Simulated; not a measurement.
Results of a calculation; reference values are marked as such.
No I, 102 electrons, occupied as [Rn] 5f12.75 7s2 7p1.25 (fractional occupations, a model configuration). Code: a radial shooting solver on a logarithmic mesh with Libxc functionals. Model: Dirac Kohn-Sham, LDA (Slater exchange, Perdew-Wang correlation), spin-unpolarised, spherical densities, point nucleus; open shells are shared between the two j in proportion to 2j + 1.

Unscreened Slater integrals over Kohn-Sham orbitals (eV). Large and small components are both included.

| integral | value |
|---|---|
| F0(7p3/2,7p3/2) | 4.6410 |
| F2(7p3/2,7p3/2) | 2.4801 |
| F0(7p3/2,7p1/2) | 5.0938 |
| G2(7p3/2,7p1/2) | 2.4737 |
| F0(7p3/2,7s1/2) | 5.4973 |
| G1(7p3/2,7s1/2) | 2.4163 |
| F0(7p3/2,5f7/2) | 6.1041 |
| F2(7p3/2,5f7/2) | 0.71522 |
| G2(7p3/2,5f7/2) | 0.17415 |
| G4(7p3/2,5f7/2) | 0.15327 |
| F0(7p1/2,7p1/2) | 5.7713 |
| F0(7p1/2,7s1/2) | 6.4458 |
| G1(7p1/2,7s1/2) | 4.0367 |
| F0(7p1/2,5f7/2) | 7.5169 |
| G4(7p1/2,5f7/2) | 0.24408 |
| F0(7s1/2,7s1/2) | 7.5063 |
| F0(7s1/2,5f7/2) | 9.5734 |
| G3(7s1/2,5f7/2) | 0.48526 |
| F0(5f7/2,5f7/2) | 24.181 |
| F2(5f7/2,5f7/2) | 11.937 |
| F4(5f7/2,5f7/2) | 7.7898 |
| F6(5f7/2,5f7/2) | 5.7209 |

Run time: the run behind this took 0.33 s on one thread (processor not recorded).
